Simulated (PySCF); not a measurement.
**Identify the compound**

Molecular formula: C5H16N2Si. Simulated spectra:

1H NMR (300 MHz, computed): δ 2.37 (s, 6H), 1.40 (br s, 1H), 0.03 (s, 9H).

13C{1H} NMR (computed): δ 53.2 (CH3), -0.6 (CH3).

Computational details: shielding tensors at PBE0/pcSseg-1 (GIAO), coordinates at the GFN2-xTB level, in PySCF 2.14.0 with density-fitted response routines (fast rotation and ring inversion assumed for equivalent nuclei, no solvent model, no relativistic terms, one computed conformer).

Scale: 1H and 13C vs TMS (reference shieldings calculated alike).

Question: Propose a structure and justify it.

Answer: 
- Rings plus π bonds: 0.
- 2 carbon signals for 5 carbons: some carbons are equivalent by symmetry or fast rotation.
- Carbon types of the structure: 5 × CH3, leaving 1 H on heteroatoms.
- δC 53.2: methyl carbon bonded to N; deshielded by the electronegative neighbour.
- δC -0.6: methyl carbon bonded to Si; an electropositive neighbour leaves it electron-rich and shielded.
- δH 2.37: hydrogen on a methyl carbon bonded to N; its carbon carries N, hence the downfield position.
- δH 1.40: hydrogen on a nitrogen bonded to O or N; exchangeable; this is the value without hydrogen bonding to other molecules.
- δH 0.03: hydrogen on a methyl carbon bonded to Si; an electropositive neighbour shields it, as in TMS itself.

The compound is SMILES CN(C)N[Si](C)(C)C.

The data come from this structure; uniqueness wasn't tested.

The OH or NH signal is concentration- and solvent-dependent in practice; the value given is the gas-phase one. Shifts are as computed. Against solution values, carbons near 30 ppm lie about +3 ppm off and those near 130 ppm about +5 ppm. Of 1211 compounds with measured shifts, 218 miss one by over three times the rms of a fit or turn the order of signals round; such compounds aren't used in these exercises. Multiplicities follow the n + 1 count of equivalent neighbours, as no J values were calculated; m marks all less simple cases, F and P coupling included.

Timing: the PBE0/pcSseg-1 NMR shielding run behind this (24 atoms in its input) needed 84 s of wall time on one thread (processor not recorded).
